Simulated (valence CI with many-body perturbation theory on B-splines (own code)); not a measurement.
## Which ion has this spectrum?

A relativistic CI+MBPT calculation for an atom or ion with 14 electrons gives these levels (eV):

```tsv
J	Parity	E	g
0	even	0.0	
1	even	1430.1	1.48
2	even	1442.1	1.14
2	odd	1703.9	1.47
1	odd	1735.7	1.03
2	odd	1744.6	0.75
1	odd	1819.4	0.91
1	even	2025.5	0.46
2	even	2036.8	1.09
2	odd	2070.3	1.27
3	odd	2073.9	1.09
3	even	2344.7	1.32
2	even	2365.7	1.03
2	even	2884.4	1.31
```

The energies are calculated, and their last digits are not significant.

Problem. Which is it?
A. Am81+
B. Cf84+
C. Cm82+
D. Bk83+

Solution. B. Cf84+, ground level (3s^2 3p1/2^2) J=0.

Timing: the calculation behind this took 3.2 min of wall time on one thread of Intel Xeon Platinum 8175M (Skylake/Cascade Lake). The host was shared with other jobs.
